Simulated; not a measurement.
Someone proposes this structure and relaxes it. LiO4, start arrangement: linear chain, atoms in the order Li-O-O-O-O.

```xyz
5

Li     0.0000     0.0000    -3.0459
O      0.0000     0.0000    -1.5229
O      0.0000     0.0000     0.0000
O      0.0000     0.0000     1.5229
O      0.0000     0.0000     3.0459
```
Charge 0, spin multiplicity 2.

The numbers are results of B3LYP (VWN5)-D3(BJ)/def2-TZVP, unrestricted as run, not measurements.

After 13 energy evaluations the energy has fallen by 4.52 eV and it ends as a complex of LiO2 + O2 (closest contact O3···O4 3.0 Å). Against the start: No longer counted as bonds: O3–O4 (1.52 → 2.97 Å). The end point (C∞v): not proven a minimum (small imaginary modes left: 11i cm⁻¹).

Final geometry:
```xyz
5

Li     0.0000     0.0000    -3.4991
O      0.0000     0.0000    -1.8925
O      0.0000     0.0000    -0.5839
O      0.0000     0.0000     2.3848
O      0.0000     0.0000     3.5907
```

Another start of this set ends 1.04 eV lower at this level (planar, 6 bonds (1 Li with 4 neighbours, 4 O with 2 neighbours); C2v). This linear structure has bending modes that are not degenerate, as happens for one component of a Π or Δ state; one real determinant describes such a state only in part. <S²> is 1.76 against 0.75 for a pure state, so the energy is that of a mixture of spin states. The multiplicity was held at 2; other spin states were not compared, and one may lie lower. Which piece holds the spin is not read from the run. Distances between the pieces and their soft modes are only loosely converged. Bonds are judged by distance (1.2 times the sum of covalent radii, 1.32 for bridging hydrogen, 1.5 where pieces are held stiffly; atoms across a flat four-ring of two O, N, S or halogen bridges, and doubly bridged s-block atoms, are not joined).
